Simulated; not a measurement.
Reactions of `B[SiH](C)C`.

Calculated with an electronic-structure code (gas phase, PBE0-D4/def2-TZVP geometries, no zero-point term in ΔE). CBS: MP2 limit from def2 TZ/QZ plus the TZ coupled-cluster correction, frozen cores. This one scheme is used for every species. Functionals use def2-TZVPP. Open shells (•) are unrestricted, without spin–orbit coupling. def2 core potentials past Kr. For I outer-core shells are correlated without core-valence functions, which leaves a few kJ/mol of doubt a bond. Each species was taken in one conformer, which may not be the lowest.

```csv
reaction,PBE-D4 (eV),r2SCAN-D4 (eV),CCSD(T)/CBS(def2) (eV)
`B[SiH](C)C` + `CB(C)S` → `CSB(C)C` + `B[SiH2]C`,0.47,0.50,0.50
`B[SiH](C)C` + `CNBN` → `BNBNC` + `C[SiH2]C`,-1.50,-1.54,-1.56
`B[SiH](C)C` + `N=C(F)S` → `B/N=C(/F)S` + `C[SiH2]C`,-1.54,-1.55,-1.45
`B[SiH](C)C` → `BC` + `C[SiH]`,2.12,2.26,2.09
`B[SiH](C)C` + HI → `C[SiH](C)I` + BH₃,-1.13,-1.22,-1.30
`B[SiH](C)C` + `BO[SiH2]F` → `BO[SiH](C)C` + `B[SiH2]F`,0.00,0.01,0.04
`B[SiH](C)C` + `BN` → `BN[SiH](C)C` + BH₃,-0.54,-0.68,-0.76
`B[SiH](C)C` → `[BH2]`• + `C[SiH]C`•,3.79,3.63,3.91
`B[SiH](C)C` → `CB(C)[SiH3]`,-0.37,-0.33,-0.25
`B[SiH](C)C` + `C=N` → `B[SiH](C)N=C` + CH₄,-0.48,-0.52,-0.49
```

Largest T1 diagnostic: 0.015, for `B/N=C(/F)S`.

Wall times of runs on species here (2 to 15 atoms): PBE-D4/def2-TZVPP single point (25 runs), 0.3 to 3.9 s each; PBE0-D4/def2-TZVP vibrational analysis (22 runs), 1.7 s to 5.2 min each. They ran on 2 to 4 threads of various AMD EPYC, Arm Neoverse and Intel Xeon processors (where recorded). Some hosts were shared, so the times are rough. The program was a development build.
